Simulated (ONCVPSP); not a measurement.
## Building the ONCV potential for promethium (Pm) (PW91, scalar-relativistic).

Pm, optimised norm-conserving Vanderbilt (ONCV), made with ONCVPSP 4.0.1 (PW91, scalar-relativistic). Core [Kr] 4d10, reference 4f5 5s2 5p6 6s2. Waves: 5s+6s: rc 2.15 bohr, ncon 5, nbas 9, qcut 4.7 1/bohr, 2 projectors; 5p: rc 2.35 bohr, ncon 5, nbas 9, qcut 4.7 1/bohr, 2 projectors, debl 3.9 Ha; d scattering state at 0.15 Ha: rc 2.55 bohr, ncon 3, nbas 6, qcut 4.1 1/bohr, 2 projectors, debl 0.8 Ha; 4f: rc 1.65 bohr, ncon 4, nbas 8, qcut 10.5 1/bohr, 2 projectors, debl 3.5 Ha. Local part: polynomial inside 1.60 bohr (lpopt 5, dvloc0 6 Ha). Core correction: Teter function fitted to the true core (icmod 2), fcfact 0.45.

In the d channel the program set the typed energies aside and used 0.050, 0.850 Ha.

Question: Estimate the cutoffs (Ha) at which the residual kinetic energy of the hardest occupied pseudo-wave falls to 1 and 0.1 mHa per electron.

Answer: 47 Ha and 53 Ha.

Question: Does the potential have ghost states?

Answer: No bound ghost flagged; no localised positive-energy state flagged.

Question: Which valence shell sets the plane-wave cutoff?

Answer: 4f: 47 Ha for 1 mHa per electron, against 11 Ha for 5s.

Tests left out (the all-electron energies of this program are off by 10 to 40 meV for near-neutral 4f atoms).

Cost: the ONCVPSP run behind this took 11 s of wall time on one thread (processor not recorded).
